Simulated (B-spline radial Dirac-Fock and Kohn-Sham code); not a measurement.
## Lv 5d5/2: cross section and angular parameters

System: the Lv atom, [Rn] 5f14 6d10 7s2 7p4 (predicted ground configuration); threshold 347.6 eV (orbital energy of the model). Level of theory: Dirac-Hartree-Slater photoionisation with a Latter tail; cross sections with all multipoles, angular parameters from the dipole term and its interference with E2; a radial atomic solver.

Input of the calculation (task.json; shells as n, l, electrons):

```json
{"items": [{
  "Z": 116,
  "q": 0,
  "cfg": [[1, 0, 2], [2, 0, 2], [2, 1, 6], [3, 0, 2], [3, 1, 6], [3, 2, 10], [4, 0, 2], [4, 1, 6], [4, 2, 10], [4, 3, 14], [5, 0, 2], [5, 1, 6], [5, 2, 10], [5, 3, 14], [6, 0, 2], [6, 1, 6], [6, 2, 10], [7, 0, 2], [7, 1, 4]],
  "A": 293,
  "rrms": 6.1226,
  "do": "xps",
  "hv": [51.4, 57.5, 58.9, 60, 85.3, 86.2, 105.0, 114.0, 153.0, 179.0, 193.0, 200, 300, 459.0, 485.0, 600, 1253.6, 1450.0, 1510.0, 1830.0, 4910.0, 5280.0, 5414.7, 6440.0, 8047.8, 8240.0, 9251.7, 13100.0, 13600.0]
}]}
```

Launch: `python xray2_run.py task.json out`

```
hν (eV)  σ (kb)       β       γ       δ
    459     184  -0.853   0.126  -0.022
    485     183  -0.929   0.188  -0.050
    600     186  -0.626  -0.139   0.063
 1253.6     124   0.790   0.330   0.047
   1450     105   0.944   0.317   0.028
   1510    99.9   0.981   0.306   0.023
   1830       ?       ?       ?       ?
   4910    12.7   1.448   0.028   0.020
   5280    10.8   1.451   0.065   0.025
 5414.7    10.2   1.451   0.080   0.026
   6440    6.86   1.447   0.207   0.039
 8047.8    4.00   1.428   0.431   0.058
   8240    3.77   1.425   0.458   0.060
 9251.7    2.81   1.408   0.603   0.073
  13100    1.10   1.338   1.125   0.119
  13600   0.995   1.329   1.188   0.126
```

Question: Give the values at 1830 eV.

Answer: σ = 77.3 kb, β = 1.132, γ = 0.226, δ = 0.008.
